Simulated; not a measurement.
Isolated molecules relaxed with PBE0-D4/def2-TZVP; ΔE leaves out vibrations. CBS: MP2 limit from def2 TZ/QZ plus the TZ coupled-cluster correction, frozen cores. This one scheme is used for every species. DFT in def2-TZVPP. B3LYP here is the variant with VWN-RPA as its local correlation; programs differ in this. Each species was taken in one conformer, which may not be the lowest.

`C[SiH]([SiH3])CF` + `O[SiH](O)[SiH3]` → `O[SiH]([SiH3])O[SiH3]` + `C[SiH2]CF`  (cleavage of the Si–Si bond)

| level | ΔE (kcal/mol) | difference from CCSD(T)/CBS |
| --- | --- | --- |
| PBE-D4 | -17.9 | 6.3 |
| r2SCAN-D4 | -22.6 | 1.6 |
| B3LYP-D4 | -24.3 | -0.1 |
| ωB97M-V | -24.6 | -0.4 |
| B2PLYP | -25.1 | -0.9 |
| PBE | -17.8 | 6.4 |
| r2SCAN | -22.6 | 1.6 |
| PBE0 | -19.9 | 4.3 |
| B3LYP | -24.2 | 0.0 |
| MP2/def2-TZVPP | -25.5 | -1.3 |
| SCS-MP2/def2-TZVPP | -26.8 | -2.6 |
| CCSD/def2-TZVPP | -24.9 | -0.7 |
| SCS-MP2/def2-QZVPP | -27.1 | -2.9 |
| HF/CBS(def2) | -31.6 | -7.4 |
| MP2/CBS(def2) | -25.7 | -1.5 |
| CCSD/CBS(def2) | -25.1 | -0.9 |
| CCSD(T)/CBS | -24.2 | 0 |

Largest T1 diagnostic among the species: 0.013.

From PBE to PBE0 (25 % exact exchange), in def2-TZVPP and without D4, ΔE moves by −2.1 kcal/mol. In def2-TZVPP, CCSD(T) changes the Hartree–Fock value by +6.7 kcal/mol (the triples alone add +0.9 kcal/mol) and MP2 changes it by +5.2 kcal/mol.

CCSD(T)/CBS has its own doubt, a few kJ/mol and more with outer-core shells, so smaller differences from it don't rank the levels.

Wall times of runs on species here (10 to 14 atoms): PBE-D4/def2-TZVPP single point (4 runs), 1.2 to 7.5 s each on 2 to 4 threads; PBE0-D4/def2-TZVP vibrational analysis (3 runs), 72 s to 3.1 min each on 2 threads, plus one NVIDIA H100 GPU for 2 of the runs. They ran on various AMD EPYC and Arm Neoverse processors (where recorded). Some hosts and some GPUs were shared, so the times are rough. The program was a development build.
